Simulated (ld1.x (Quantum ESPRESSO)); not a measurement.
## Ac (Z = 89): TM pseudisation with PBE, scalar-relativistic reference atom.

The input file (ld1.x (Quantum ESPRESSO) 7.5):

```
&input
   title='Ac', zed=89., rel=1, dft='PBE', iswitch=3,
   config='[Rn] 5f0 6d1 7s1 7p0',
   nld=4, rlderiv=3.30, eminld=-4.0, emaxld=5.0, deld=0.02
 /
 &inputp
   pseudotype=2, tm=.true., lloc=0,
   nlcc=.false.,
   file_pseudopw='Ac.UPF', file_wfcaegen='ae.wfc', file_wfcncgen='nc.wfc', file_beta='beta', file_chi='chi'
 /
4
6P  2  1   6.00   0.00  2.30  2.30  0.0
6D  3  2   1.00   0.00  3.05  3.05  0.0
5F  4  3   0.00   0.00  1.65  1.65  0.0
7S  1  0   1.00   0.00  2.70  2.70  0.0
 &test
   configts(1)='5f0 6p6 6d1 7s1 7p0'
 /
```

Command:

```bash
ld1.x < Ac.in > Ac.out
```

Resulting log (shortened: banner, matrices, multipoles, cross overlaps and the repeated all-electron block are left out):

```
Program LD1 v.7.5
     --------------------------- All-electron run ----------------------------

     Ac
     scalar relativistic calculation

     atomic number is 89.00
     dft =PBE   lsd =0 sic =0 latt =0  beta=0.20 tr2=1.0E-14
     Exchange-correlation= PBE
                           (   1   4   3   4   0   0   0)
     mesh =1289 r(mesh) = 100.62127 a.u. xmin = -7.00 dx = 0.01250
     1 Ry =  13.60569312 eV, c = 137.03599908

     n l     nl                  e(Ry)          e(Ha)          e(eV)
     1 0     1S 1( 2.00)     -7873.9469     -3936.9734   -107130.5050
     2 0     2S 1( 2.00)     -1453.9216      -726.9608    -19781.6110
     2 1     2P 1( 6.00)     -1220.3546      -610.1773    -16603.7697
     3 0     3S 1( 2.00)      -362.8824      -181.4412     -4937.2672
     3 1     3P 1( 6.00)      -297.5054      -148.7527     -4047.7677
     4 0     4S 1( 2.00)       -90.4910       -45.2455     -1231.1922
     4 1     4P 1( 6.00)       -69.1188       -34.5594      -940.4088
     3 2     3D 1(10.00)      -238.0506      -119.0253     -3238.8430
     5 0     5S 1( 2.00)       -19.7421        -9.8711      -268.6052
     5 1     5P 1( 6.00)       -13.2996        -6.6498      -180.9506
     4 2     4D 1(10.00)       -46.6771       -23.3385      -635.0741
     6 0     6S 1( 2.00)        -3.4081        -1.7041       -46.3699
     5 2     5D 1(10.00)        -6.3162        -3.1581       -85.9369
     4 3     4F 1(14.00)       -22.5339       -11.2670      -306.5896
     6 1     6P 1( 6.00)        -1.9017        -0.9508       -25.8735
     5 3     5F 1( 0.00)        -0.4113        -0.2056        -5.5956
     6 2     6D 1( 1.00)        -0.5474        -0.2737        -7.4472
     7 0     7S 1( 1.00)        -0.6374        -0.3187        -8.6719
     7 1     7P 1( 0.00)        -0.3779        -0.1889        -5.1411

     final scf error:  2.8E-15 reached in  31 iterations

     Etot =  -51407.302175 Ry,  -25703.651087 Ha, -699431.977668 eV

     Ekin =   59734.904844 Ry,   29867.452422 Ha,  812734.784035 eV
     Encl = -129486.194831 Ry,  -64743.097415 Ha,-1761749.430532 eV
     Eh   =   19233.290996 Ry,    9616.645498 Ha,  261682.255033 eV
     Exc  =    -889.303183 Ry,    -444.651592 Ha,  -12099.586204 eV

     normalization and overlap integrals

     s(1S/1S) =  1.000000  <r> =   0.0143  <r2> =    0.0003  r(max) =   0.0086
     s(2S/2S) =  1.000000  <r> =   0.0602  <r2> =    0.0043  r(max) =   0.0510
     s(2P/2P) =  1.000000  <r> =   0.0556  <r2> =    0.0038  r(max) =   0.0428
     s(3S/3S) =  1.000000  <r> =   0.1552  <r2> =    0.0276  r(max) =   0.1439
     s(3P/3P) =  1.000000  <r> =   0.1588  <r2> =    0.0293  r(max) =   0.1457
     s(4S/4S) =  1.000000  <r> =   0.3376  <r2> =    0.1286  r(max) =   0.3203
     s(4P/4P) =  1.000000  <r> =   0.3625  <r2> =    0.1492  r(max) =   0.3409
     s(3D/3D) =  1.000000  <r> =   0.1442  <r2> =    0.0243  r(max) =   0.1193
     s(5S/5S) =  1.000000  <r> =   0.7139  <r2> =    0.5696  r(max) =   0.6780
     s(5P/5P) =  1.000000  <r> =   0.8046  <r2> =    0.7266  r(max) =   0.7493
     s(4D/4D) =  1.000000  <r> =   0.3773  <r2> =    0.1639  r(max) =   0.3452
     s(6S/6S) =  1.000000  <r> =   1.5989  <r2> =    2.8549  r(max) =   1.4533
     s(5D/5D) =  1.000000  <r> =   0.9606  <r2> =    1.0492  r(max) =   0.8597
     s(4F/4F) =  1.000000  <r> =   0.3787  <r2> =    0.1688  r(max) =   0.3009
     s(6P/6P) =  1.000000  <r> =   1.9681  <r2> =    4.3548  r(max) =   1.7531
     s(5F/5F) =  1.000000  <r> =   1.9274  <r2> =    4.8450  r(max) =   1.2509
     s(6D/6D) =  1.000000  <r> =   3.1907  <r2> =   11.7943  r(max) =   2.5507
     s(7S/7S) =  1.000000  <r> =   4.0105  <r2> =   17.9794  r(max) =   3.5746
     s(7P/7P) =  1.000000  <r> =   5.2970  <r2> =   31.3655  r(max) =   4.7061

     ------------------------ End of All-electron run ------------------------

     --------------------- Generating NC pseudopotential ---------------------

      Generating local pot.: lloc=0, matching radius rcloc =   2.7000

      Wfc   6P  rcut= 2.308  Using Troullier-Martins method

      Wfc   6D  rcut= 3.038  Using Troullier-Martins method

      Wfc   5F  rcut= 1.668  Using Troullier-Martins method

     ------------------- End of pseudopotential generation -------------------

     Computing logarithmic derivative in   3.29575
     Computing logarithmic derivative in   3.29575
     Computing the partial wave expansion
       no projector for channel:   0
     R is outside the sphere for l=    1 j= 0.00
     R is outside the sphere for l=    2 j= 0.00
     R is outside the sphere for l=    3 j= 0.00

     ---------------------- Testing the pseudopotential ----------------------

     Ac
     scalar relativistic calculation

     atomic number is 89.00   valence charge is  9.00
     dft =PBE   lsd =0 sic =0 latt =0  beta=0.20 tr2=1.0E-14
     mesh =1289 r(mesh) = 100.62127 xmin = -7.00 dx = 0.01250

     n l     nl             e AE (Ry)        e PS (Ry)    De AE-PS (Ry)
     4 3     5F   1( 0.00)       -0.41127       -0.41125       -0.00003
     2 1     6P   1( 6.00)       -1.90167       -1.90167        0.00001
     3 2     6D   1( 1.00)       -0.54736       -0.54736        0.00000
     1 0     7S   1( 1.00)       -0.63738       -0.63737       -0.00000
     3 1     7P   1( 0.00)       -0.37786       -0.35922       -0.01865  !

     eps = 4.5E-15  iter = 21

     Etot =  -51407.302175 Ry,  -25703.651087 Ha, -699431.977668 eV
     Etotps =   -35.776358 Ry,     -17.888179 Ha,    -486.762152 eV

     Ekin =      10.416480 Ry,       5.208240 Ha,     141.723424 eV
     Encl =     -34.813701 Ry,     -17.406851 Ha,    -473.664538 eV
     Ehrt =      24.688440 Ry,      12.344220 Ha,     335.903341 eV
     Ecxc =      -5.129109 Ry,      -2.564554 Ha,     -69.785082 eV
     Epseu=     -30.938468 Ry,     -15.469234 Ha,    -420.939297 eV

     ---------------------- End of pseudopotential test ----------------------
```

Note: ghost state, extra bound levels that the all-electron valence spectrum of the same l lacks: s at -4.0 eV. A true bound ghost makes a file unfit for plane-wave use.

Generation and configuration tests took about 7.5 s on one core of a shared server CPU.
